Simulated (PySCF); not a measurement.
C6H11NO.
Z-matrix (Å and degrees, GFN2-xTB geometry), rows numbered from 1:
```
C 
C   1  1.5299
C   2  1.4896  1  110.64
C   3  1.3285  2  125.54  1   116.87
C   4  1.4795  3  120.94  2  -178.59
O   5  1.2170  4  123.61  3    -2.44
N   5  1.3587  4  113.97  3   177.55
C   7  1.4405  5  122.50  4  -179.26
H   1  1.0873  2  110.41  3   178.69
H   1  1.0872  2  110.47  3    58.48
H   1  1.0876  2  110.28  3   -61.29
H   2  1.0920  1  109.81  3   121.85
H   2  1.0937  1  108.90  3  -119.73
H   3  1.0828  2  116.54  1   -61.56
H   4  1.0821  3  121.49  2     1.36
H   7  1.0069  5  119.70  4    -1.03
H   8  1.0919  7  110.82  5  -121.66
H   8  1.0891  7  107.13  5    -2.39
H   8  1.0926  7  111.01  5   116.90
```

Theory: PBE0/def2-SVPD in PySCF (dipole) on a GFN2-xTB geometry, gas phase.

Masses are those of the commonest isotopes; rigid-rotor values at the optimised geometry. The values belong to one conformer with, in the numbering `[CH3:1][CH2:2]/[CH:3]=[CH:4]/[C:5](=[O:6])[NH:7][CH3:8]`, C1–C2–C3–C4 117°, C3–C4–C5–O6 -2°, C4–C5–N7–C8 -179°.

(1) Give the principal moments of inertia and the rotational constants in MHz.

(2) What kind of rotor is it?

(3) What does the inertial defect say?

(4) Give the coordinates in the principal-axis frame, origin at the centre of mass.

(5) List the rotational levels J(Ka,Kc) to J = 5 (K).

(6) Which lines would a microwave search look for?

(7) Estimate the classical rotational partition function at 50 K, 100 K and 500 K.

Results:

(1) Ia = 75.27, Ib = 643.81, Ic = 678.81 u·Å²; 505379 MHz·u·Å²/I gives A = 6714, B = 785.0, C = 744.5 MHz.

(2) A near-prolate asymmetric top: κ = (2 × 785.0 − 6714 − 744.5)/(6714 − 744.5) = -0.99.

(3) Not planar: Δ = Ic − Ia − Ib = -40.28 u·Å². For a rigid frame Δ = −2 Σ m c², so Σ m c² = 20.14 u·Å² lies off the ab plane: 8.04 from hydrogen and 12.10 from heavier atoms. The atom farthest from that plane is 1.65 Å away.

(4) The sense of each axis is arbitrary; atoms in the order of the calculation.
| atom | mass (u) | a (Å) | b (Å) | c (Å) |
| --- | --- | --- | --- | --- |
| C1 | 12.000 | -3.620 | 0.051 | 0.727 |
| C2 | 12.000 | -2.758 | -0.353 | -0.471 |
| C3 | 12.000 | -1.383 | 0.206 | -0.340 |
| C4 | 12.000 | -0.268 | -0.507 | -0.228 |
| C5 | 12.000 | 1.046 | 0.155 | -0.073 |
| O6 | 15.995 | 1.197 | 1.363 | -0.080 |
| N7 | 14.003 | 2.084 | -0.708 | 0.081 |
| C8 | 12.000 | 3.441 | -0.261 | 0.263 |
| H9 | 1.008 | -4.629 | -0.339 | 0.616 |
| H10 | 1.008 | -3.673 | 1.134 | 0.809 |
| H11 | 1.008 | -3.195 | -0.342 | 1.647 |
| H12 | 1.008 | -2.717 | -1.441 | -0.547 |
| H13 | 1.008 | -3.215 | 0.039 | -1.384 |
| H14 | 1.008 | -1.300 | 1.285 | -0.311 |
| H15 | 1.008 | -0.285 | -1.589 | -0.247 |
| H16 | 1.008 | 1.910 | -1.699 | 0.097 |
| H17 | 1.008 | 4.090 | -0.660 | -0.519 |
| H18 | 1.008 | 3.432 | 0.827 | 0.205 |
| H19 | 1.008 | 3.827 | -0.567 | 1.239 |

(5) Above 0(0,0), as E/k:
J = 1: 1(0,1) 0.073, 1(1,1) 0.358, 1(1,0) 0.360
J = 2: 2(0,2) 0.220, 2(1,2) 0.503, 2(1,1) 0.509, 2(2,1) 1.362, 2(2,0) 1.362
J = 3: 3(0,3) 0.440, 3(1,3) 0.720, 3(1,2) 0.732, 3(2,2) 1.583, 3(2,1) 1.583, 3(3,1) 3.010, 3(3,0) 3.010
J = 4: 4(0,4) 0.734, 4(1,4) 1.010, 4(1,3) 1.029, 4(2,3) 1.876, 4(2,2) 1.876, 4(3,2) 3.304, 4(3,1) 3.304, 4(4,1) 5.302, 4(4,0) 5.302
J = 5: 5(0,5) 1.101, 5(1,5) 1.372, 5(1,4) 1.401, 5(2,4) 2.243, 5(2,3) 2.243, 5(3,3) 3.671, 5(3,2) 3.671, 5(4,2) 5.670, 5(4,1) 5.670, 5(5,1) 8.239, 5(5,0) 8.239
The levels of one J sum to (2J + 1)J(J + 1)(A + B + C)/3.

(6) The dipole components are |μa| = 0.45 D, |μb| = 3.54 D, |μc| = 0.16 D. Intensities carry the squares of the components, which stand as 0.02 : 1.00 : 0.00 (a : b : c). Some of the stronger lines:

```
type  branch         J(Ka,Kc)    MHz  lower level (cm⁻¹)
   a       R  2(1,2) ← 1(1,1)   3019               0.249
   a       R  2(0,2) ← 1(0,1)   3059               0.051
   a       R  2(1,1) ← 1(1,0)   3099               0.250
   a       R  3(0,3) ← 2(0,2)   4588               0.153
   c       Q  3(1,3) ← 3(0,3)   5829               0.306
   c       Q  2(1,2) ← 2(0,2)   5889               0.153
   c       Q  1(1,1) ← 1(0,1)   5929               0.051
   b       Q  1(1,0) ← 1(0,1)   5970               0.051
   b       Q  2(1,1) ← 2(0,2)   6010               0.153
   b       Q  3(1,2) ← 3(0,3)   6072               0.306
   b       R  1(1,1) ← 0(0,0)   7459               0.000
   b       R  2(1,2) ← 1(0,1)   8948               0.051
   b       R  3(1,3) ← 2(0,2)  10417               0.153
   b       Q  3(2,1) ← 3(1,2)  17728               0.509
   b       Q  2(2,0) ← 2(1,1)  17788               0.354
   b       Q  2(2,1) ← 2(1,2)  17909               0.349
   b       Q  3(2,2) ← 3(1,3)  17970               0.501
   b       R  2(2,1) ← 1(1,0)  20887               0.250
   b       R  2(2,0) ← 1(1,1)  20928               0.249
   b       R  3(2,2) ← 2(1,1)  22376               0.354
   b       R  3(2,1) ← 2(1,2)  22499               0.349
   b       Q  3(3,0) ← 3(2,1)  29746               1.100
   b       Q  3(3,1) ← 3(2,2)  29747               1.100
   b       R  3(3,1) ← 2(2,0)  34336               0.947
   c       R  3(3,0) ← 2(2,0)  34336               0.947
   b       R  3(3,0) ← 2(2,1)  34336               0.947
```

(7) Point group C1, symmetry number σ = 1; q = (√π/σ)·√((kT/h)³/(ABC)), k/h = 20836.6 MHz/K: 30100 at 50 K, 85100 at 100 K, 952000 at 500 K.

Not checked by GFN2-xTB frequencies. Zero-point vibration and centrifugal distortion are left out. A rigid rotor knows nothing of internal rotation, which can split or shift real lines. Quadrupole hyperfine structure (14N) is left out.

Run time: the TDDFT PBE0/def2-SVPD run behind this (19 atoms in its input) needed 55 s of wall time on one thread of Arm Neoverse V2, with a peak memory of 1 GiB. The host was shared, so the time is rough.
